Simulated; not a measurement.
The silicon ion Si+, configuration [Ne] 3s2 3p1. Calculated with a radial shooting solver on a logarithmic mesh with Libxc functionals: Dirac Kohn-Sham, SOGGA, spin-unpolarised, spherical densities, point nucleus; open shells are shared between the two j in proportion to 2j + 1.

Radial electron density D(r) = 4 pi r^2 rho(r):

r (bohr),D(r) (e/bohr)
0.007483,1.033
0.008505,1.296
0.009589,1.596
0.01081,1.958
0.01229,2.424
0.01385,2.945
0.01575,3.604
0.01775,4.326
0.02002,5.157
0.02275,6.164
0.02565,7.219
0.02892,8.369
0.03287,9.676
0.03706,10.94
0.04212,12.27
0.0475,13.44
0.05355,14.46
0.06086,15.28
0.06862,15.74
0.07799,15.81
0.08794,15.47
0.09915,14.76
0.1127,13.66
0.1271,12.46
0.1433,11.28
0.1628,10.27
0.1836,9.742
0.2086,9.756
0.2352,10.32
0.2652,11.30
0.3015,12.56
0.3399,13.61
0.3832,14.24
0.4356,14.19
0.4911,13.37
0.5582,11.73
0.6293,9.709
0.7096,7.516
0.8064,5.332
0.9093,3.685
1.033,2.489
1.165,1.879
1.314,1.646
1.493,1.630
1.684,1.662
1.898,1.624
2.157,1.457
2.432,1.196
2.765,0.8660
3.117,0.5739
3.514,0.3420
3.994,0.1753
4.504,0.08359
5.078,0.03524
5.771,0.01205
6.507,0.003765
7.396,0.0009053
8.338,0.0001960

D(r) has 3 maxima, at r = 0.0749, 0.405, 1.71 bohr, and minima at 0.196, 1.41 bohr, inside which lie 2.20, 10.42 electrons.

Time and hardware: the calculation behind this took 0.07 s of wall time on one thread of Arm Neoverse V2. The host was shared with other jobs.
